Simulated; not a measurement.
The numbers below are computed, except where a source is named.
Dy V, configuration [Xe] 4f6 5f2 (not the ground configuration). Level of theory: scalar-relativistic Kohn-Sham, exchange-only r2SCAN, spin-polarised, spherical densities, finite nucleus; open shells are filled with parallel spins first (spin-orbit coupling, left out, can overturn this in heavy ions); meta-GGA in the generalised Kohn-Sham scheme; Fermi nuclear charge, rms radius 5.2218 fm (a radial shooting solver on a logarithmic mesh with Libxc functionals).

Normalised radial functions P(r) = r R(r), r in bohr:

```
   r/bohr * 4d down, o 5d up (the largest magnitude, 1.43, reaches the edge; | marks zero, & curves that meet)
 0.001032                             &
 0.001387                             &
  0.00188                             &
 0.002548                             &
 0.003425                             &
 0.004642                             &
 0.006291                             &
 0.008458                             &
  0.01146                             &
  0.01554                             &
  0.02089                             o*
  0.02831                             |&
  0.03806                             |o *
  0.05158                             | o  *
   0.0699                             |  o     *
  0.09398                             |    o       *
   0.1274                             |     o         *
   0.1726                             |    o        *
   0.2321                             |o  *
   0.3145                  *     o    |
   0.4263     *               o       |
   0.5731  *                    o     |
   0.7768          *                  | o
    1.053                    *        |           o
    1.415                          *  |               o
    1.918                            *|             o
      2.6                             *       o
    3.495                             *  o
    4.737                             *o
     6.42                             &
    8.631                             &
```

4d down: eigenvalue -233.15 eV, 1 radial node at r = 0.255 bohr, <r> = 0.598 bohr, 90 % of the charge inside 0.894 bohr. 5d up (empty): eigenvalue -48.492 eV, 2 radial nodes at r = 0.246, 0.726 bohr, <r> = 1.70 bohr, 90 % of the charge inside 2.50 bohr.

Cost: the run behind this needed 0.3 s of wall time on one thread of Arm Neoverse N1. The host was shared, so the time is rough.
